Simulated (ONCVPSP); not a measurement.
# Scattering properties, ONCV potential for chromium

* Element: Cr (Z = 24)
* Generator: ONCVPSP 4.0.1
* Type: optimised norm-conserving Vanderbilt (ONCV)
* Functional: PBEsol
* Relativity: scalar-relativistic
* Frozen core: [Ne]
* Valence charge: 14
* Reference configuration: 3s2 3p6 3d5 4s0.75 4p0.25
* Partial waves: 3s+4s: rc 1.55 bohr, ncon 3, nbas 6, qcut 6.1 1/bohr, 3 projectors, debl 2.6 Ha; 3p+4p: rc 1.40 bohr, ncon 5, nbas 8, qcut 8 1/bohr, 2 projectors; 3d: rc 2.00 bohr, ncon 4, nbas 9, qcut 9.6 1/bohr, 3 projectors, debl 0.7 Ha
* Local potential: polynomial inside 0.95 bohr (lpopt 4, dvloc0 1 Ha)
* Core correction: Teter function, fcfact 2.5, rcfact 1.4

The phase is arctan(r·R′/R) of the radial function R(r), unwrapped; energies in Ha, scanned from -4 to 5 Ha. A pole is an energy at which the radial function vanishes at the test radius. The pseudo phase is shifted by a multiple of π to meet the all-electron one at the reference energy, and phase errors are pseudo minus all-electron; the curves can meet again beyond the range given. Levels narrower than the energy grid can be missing from the lists of poles.

Question: For each channel, where are the poles, and over which energies does the pseudopotential scatter like the atom?

Answer:

```tsv
channel	radius (bohr)	reference energy (Ha)	poles, all-electron	poles, pseudo	unbroken range about the reference energy with phases within 0.05 rad	phase error 1 Ha above the reference energy (rad)
s	1.58	-0.16	-2.35	-2.35	the whole range	+0.000
p	1.42	-0.04	-0.83	-0.83	the whole range	+0.000
d	2.03	-0.12	0.17, 4.08	0.17, 4.08	the whole range	+0.000
```

Phases in the p channel:

```
E (Ha)  all-electron  pseudo
 -3.98         1.074   1.074
 -3.74         1.020   1.020
 -3.50         0.947   0.947
 -3.26         0.843   0.843
 -3.02         0.686   0.686
 -2.78         0.433   0.433
 -2.54         0.036   0.036
 -2.30        -0.460  -0.460
 -2.06        -0.873  -0.873
 -1.82        -1.139  -1.139
 -1.58        -1.307  -1.307
 -1.34        -1.420  -1.420
 -1.10        -1.501  -1.501
 -0.86        -1.564  -1.564
 -0.62        -1.615  -1.615
 -0.38        -1.659  -1.659
 -0.14        -1.700  -1.700
  0.10        -1.739  -1.739
  0.34        -1.777  -1.777
  0.58        -1.816  -1.816
  0.82        -1.858  -1.858
  1.06        -1.905  -1.905
  1.30        -1.959  -1.959
  1.54        -2.022  -2.022
  1.78        -2.100  -2.100
  2.02        -2.199  -2.199
  2.26        -2.328  -2.328
  2.50        -2.499  -2.499
  2.74        -2.724  -2.725
  2.98        -3.004  -3.005
  3.22        -3.308  -3.310
  3.46        -3.590  -3.591
  3.70        -3.817  -3.818
  3.94        -3.989  -3.990
  4.18        -4.117  -4.118
  4.42        -4.214  -4.215
  4.66        -4.288  -4.289
  4.90        -4.348  -4.349
```

Time and hardware: the ONCVPSP run behind this needed 9.6 s of wall time on one thread (processor not recorded).
